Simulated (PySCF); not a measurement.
## Trend along the halogens: MH cations

CCSD(T) with double-zeta basis sets in PySCF, for the lowest determinant that a PBE0 search found; no spin–orbit coupling. De refers to high-spin ground-configuration atoms (the charge goes to the atom of lower measured ionisation energy or higher electron affinity, which is not always the lowest computed limit).

| M | basis | reference, frozen orbitals | charged atom | state (unpaired electrons) | Re (Å) | ωe (cm⁻¹) | De (eV) |
| --- | --- | --- | --- | --- | --- | --- | --- |
| F | aug-pcseg-1 | UHF, 1 | H+ | doublet (π ↑) | 1.014 | 2970 | 3.48 |
| Cl | def2-SVP | UHF, 5 | Cl+ | doublet (π ↑) | 1.320 | 2767 | 4.41 |
| Br | pcseg-1 | UHF, 9 | Br+ | doublet (π ↑) | 1.458 | 2443 | 3.75 |
| I | x2c-SVPall | UHF, 18 | I+ | doublet (π ↑) | 1.634 | 2225 | 3.05 |
| At | cc-pVDZ/cc-pVDZ-PP | UHF, 4 | At+ | doublet (π ↑) | 1.721 | 2080 | n/a |

The shortest bond is that of HF⁺ (1.014 Å), the longest that of HAt⁺ (1.721 Å).

The rows differ in basis set, which adds steps of its own.

Down a group the atoms grow and get heavier, so bonds lengthen and wavenumbers fall; this series shows no clear exception.

Correlated steps freeze the inner cores (1 to 18 orbitals); shallow outer-core shells are correlated. Correlated levels converge slowly with the basis: in double zeta they bind strong bonds too weakly, by up to about 1 eV, and carry superposition errors of some tenths. Spin–orbit coupling is left out, which matters for elements this heavy, above all for dissociation energies. For an ion De counts to the pair picked by the measured ionisation energies or electron affinities, which need not be the lowest pair at this level. States were picked by a PBE0 search and need not be the measured ground states.
